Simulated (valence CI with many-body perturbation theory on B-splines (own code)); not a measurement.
## Energy levels of Lr70+

Computed by valence CI with perturbative core correlation (CI+MBPT): five valence electrons over a frozen Dirac-Fock core [Ar] 3d10, a basis of 9 s, 9 p, 8 d, 6 f, 3 g, 1 h functions for each j, with the one-electron correlation potential Σ1 (screened to all orders), the two-electron term Σ2, the three-electron term Σ3, Breit, model QED; selected single and double excitations, second order for the rest (own B-spline code, finite nucleus).

The last digits are not significant, and no measured levels were compared; by estimate large intervals hold to a few tenths of a per cent, small ones and those within an open d or f shell to about a per cent. Among the levels kept, up to 550 cm⁻¹ of a level comes from second order outside the variational space, and about a tenth of that is noise between levels of different J, which matters for small intervals.

Levels 1 to 45 of 60, with energies above the lowest level, (4s^2 4p1/2^2 4p3/2) J=3/2. "Leading %" is the weight of the configuration and term that name the level; weights of strongly mixed levels are sums over their largest components and can fall short. In the jj column 3d3/2^4 stands for four electrons in 3d with j = 3/2.

| No. | Configuration | Term | J | E (× 10³ cm⁻¹) | Leading % | Leading jj | g |
| --- | --- | --- | --- | --- | --- | --- | --- |
| 1 | 4s2.4p3 | 2P° | 3/2 | 0.00 | 49 | 4s^2 4p1/2^2 4p3/2 (100 %) | 1.330 |
| 2 | 4s2.4p2.4d | 2D | 3/2 | 2118.2 | 43 | 4s^2 4p1/2^2 4d3/2 (100 %) | 0.783 |
| 3 | 4s2.4p2.4d | 2D | 5/2 | 3122.0 | 36 | 4s^2 4p1/2^2 4d5/2 (100 %) | 1.192 |
| 4 | 4s2.4p3 | 4S° | 3/2 | 4606.7 | 55 | 4s^2 4p1/2 4p3/2^2 (100 %) | 1.457 |
| 5 | 4s2.4p3 | 2D° | 5/2 | 4670.8 | 99 | 4s^2 4p1/2 4p3/2^2 (99 %) | 1.187 |
| 6 | 4s2.4p3 | 2P° | 1/2 | 4762.1 | 99 | 4s^2 4p1/2 4p3/2^2 (99 %) | 0.648 |
| 7 | 4s2.4p2.4f | 2F° | 5/2 | 5410.0 | 41 | 4s^2 4p1/2^2 4f5/2 (99 %) | 0.845 |
| 8 | 4s2.4p2.4f | 2F° | 7/2 | 5723.8 | 37 | 4s^2 4p1/2^2 4f7/2 (100 %) | 1.134 |
| 9 | 4s.4p4 | 4P | 5/2 | 6097.5 | 67 | 4s 4p1/2^2 4p3/2^2 (97 %) | 1.458 |
| 10 | 4s.4p4 | 2S | 1/2 | 6295.9 | 62 | 4s 4p1/2^2 4p3/2^2 (94 %) | 2.013 |
| 11 | 4s.4p4 | 2P | 3/2 | 6309.9 | 47 | 4s 4p1/2^2 4p3/2^2 (89 %) | 1.177 |
| 12 | 4s2.4p2.4d | 4F | 5/2 | 6708.0 | 46 | 4s^2 4p1/2 4p3/2 4d3/2 (99 %) | 0.959 |
| 13 | 4s2.4p2.4d | 4F | 3/2 | 6721.1 | 40 | 4s^2 4p1/2 4p3/2 4d3/2 (98 %) | 0.889 |
| 14 | 4s2.4p2.4d | 4D | 1/2 | 6721.2 | 80 | 4s^2 4p1/2 4p3/2 4d3/2 (99 %) | 0.191 |
| 15 | 4s2.4p2.4d | 2G | 7/2 | 6779.4 | 56 | 4s^2 4p1/2 4p3/2 4d3/2 (99 %) | 1.010 |
| 16 | 4s2.4p2.4d | 2D | 5/2 | 6972.2 | 38 | 4s^2 4p1/2 4p3/2 4d3/2 (98 %) | 1.140 |
| 17 | 4s2.4p2.4d | 2D | 3/2 | 7004.7 | 35 | 4s^2 4p1/2 4p3/2 4d3/2 (91 %) | 1.186 |
| 18 | 4s2.4p2.4d | 2P | 1/2 | 7013.3 | 39 | 4s^2 4p1/2 4p3/2 4d3/2 (95 %) | 1.674 |
| 19 | 4s2.4p2.4d | 4D | 7/2 | 7610.6 | 48 | 4s^2 4p1/2 4p3/2 4d5/2 (100 %) | 1.304 |
| 20 | 4s2.4p2.4d | 2G | 9/2 | 7687.2 | 65 | 4s^2 4p1/2 4p3/2 4d5/2 (100 %) | 1.177 |
| 21 | 4s2.4p2.4d | 2P | 3/2 | 7703.9 | 48 | 4s^2 4p1/2 4p3/2 4d5/2 (99 %) | 1.322 |
| 22 | 4s2.4p2.4d | 2F | 5/2 | 7728.8 | 39 | 4s^2 4p1/2 4p3/2 4d5/2 (99 %) | 1.105 |
| 23 | 4s2.4p2.4d | 4P | 5/2 | 7845.1 | 41 | 4s^2 4p1/2 4p3/2 4d5/2 (98 %) | 1.293 |
| 24 | 4s2.4p2.4d | 2F | 7/2 | 7868.5 | 67 | 4s^2 4p1/2 4p3/2 4d5/2 (99 %) | 1.134 |
| 25 | 4s2.4p2.4d | 2D | 3/2 | 7901.9 | 60 | 4s^2 4p1/2 4p3/2 4d5/2 (99 %) | 0.936 |
| 26 | 4s2.4p2.4d | 2P | 1/2 | 7917.5 | 55 | 4s^2 4p1/2 4p3/2 4d5/2 (98 %) | 1.216 |
| 27 | 4s.4p3.4d | 4D° | 5/2 | 8190.0 | 29 | 4s 4p1/2^2 4p3/2 4d3/2 (98 %) | 1.240 |
| 28 | 4s.4p3.4d | 4D° | 3/2 | 8197.0 | 29 | 4s 4p1/2^2 4p3/2 4d3/2 (98 %) | 1.245 |
| 29 | 4s.4p3.4d | 4P° | 1/2 | 8202.1 | 48 | 4s 4p1/2^2 4p3/2 4d3/2 (99 %) | 2.288 |
| 30 | 4s.4p3.4d | 2F° | 7/2 | 8261.5 | 26 | 4s 4p1/2^2 4p3/2 4d3/2 (97 %) | 1.217 |
| 31 | 4s.4p3.4d | 2D° | 3/2 | 8380.2 | 34 | 4s 4p1/2^2 4p3/2 4d3/2 (92 %) | 1.004 |
| 32 | 4s.4p3.4d | 2F° | 5/2 | 8440.7 | 35 | 4s 4p1/2^2 4p3/2 4d3/2 (95 %) | 0.924 |
| 33 | 4s.4p3.4d | 4D° | 1/2 | 8450.0 | 45 | 4s 4p1/2^2 4p3/2 4d3/2 (95 %) | 0.541 |
| 34 | 4s2.4p.4d2 | 4G° | 5/2 | 8878.2 | 48 | 4s^2 4p1/2 4d3/2^2 (95 %) | 0.758 |
| 35 | 4s.4p3.4d | 4F° | 9/2 | 9075.5 | 51 | 4s 4p1/2^2 4p3/2 4d5/2 (98 %) | 1.331 |
| 36 | 4s2.4p.4d2 | 2P° | 1/2 | 9117.9 | 47 | 4s^2 4p1/2 4d3/2^2 (95 %) | 0.642 |
| 37 | 4s2.4p.4d2 | 2D° | 3/2 | 9173.7 | 39 | 4s^2 4p1/2 4d3/2^2 (92 %) | 0.811 |
| 38 | 4s.4p3.4d | 2D° | 5/2 | 9200.1 | 29 | 4s 4p1/2^2 4p3/2 4d5/2 (98 %) | 1.364 |
| 39 | 4s.4p3.4d | 4D° | 7/2 | 9260.7 | 31 | 4s 4p1/2^2 4p3/2 4d5/2 (96 %) | 1.258 |
| 40 | 4s.4p3.4d | 2D° | 3/2 | 9281.6 | 36 | 4s 4p1/2^2 4p3/2 4d5/2 (92 %) | 1.107 |
| 41 | 4s.4p3.4d | 4D° | 7/2 | 9344.4 | 32 | 4s 4p1/2^2 4p3/2 4d5/2 (93 %) | 1.206 |
| 42 | 4s2.4p3 | 2P° | 3/2 | 9378.9 | 50 | 4s^2 4p3/2^3 (97 %) | 1.311 |
| 43 | 4s.4p3.4d | 2P° | 1/2 | 9415.2 | 49 | 4s 4p1/2^2 4p3/2 4d5/2 (98 %) | 0.718 |
| 44 | 4s.4p3.4d | 2P° | 3/2 | 9443.6 | 31 | 4s 4p1/2^2 4p3/2 4d5/2 (93 %) | 1.328 |
| 45 | 4s.4p3.4d | 2D° | 5/2 | 9475.0 | 34 | 4s 4p1/2^2 4p3/2 4d5/2 (92 %) | 1.104 |

The ionisation energy to 4s2.4p2 3P_0 of the next ion comes out as 5252.1 eV (NIST: 5250 ± 60 eV (theoretical)). All 60 levels together are meant to be complete up to 10197 × 10³ cm⁻¹.

Run time: the run behind this took 3.9 min (wall time) on one thread of Arm Neoverse V1. The host was shared with other jobs, which can slow a run.
